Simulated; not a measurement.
Au(CO)(vinyl) (C₃H₃AuO). The state is a singlet with charge 0. Geometry B3LYP-D4/def2-SVP; atoms count from 1.

```xyz
8

Au    0.566   -0.502   -0.865
C     1.068   -1.001   -2.726
O     1.348   -1.280   -3.789
C     0.059    0.006    1.037
C    -0.942    0.831    1.390
H     0.651   -0.430    1.854
H    -1.594    1.320    0.658
H    -1.156    1.058    2.442
```

In the def2 sets Au takes a core potential; there is no spin–orbit coupling.

(1) Estimate the Mulliken populations from the PBE0/def2-TZVP orbitals of the program.

(2) And the Mayer bond orders between bonded heavy atoms (over 0.3)?

Answers

(1) 
| atom | charge (e) | d electrons |
| --- | --- | --- |
| Au1 | 0.18 | 9.36 |
| C2 | 0.08 | – |
| O3 | -0.02 | – |
| C4 | -0.33 | – |
| C5 | -0.29 | – |
| H6 | 0.14 | – |
| H7 | 0.13 | – |
| H8 | 0.12 | – |
Mulliken values and Mayer orders depend strongly on the basis.

(2) Au1–C2 0.87 (1.99 Å); Au1–C4 0.86 (2.03 Å); C2–O3 2.41 (1.13 Å); C4–C5 2.00 (1.34 Å).
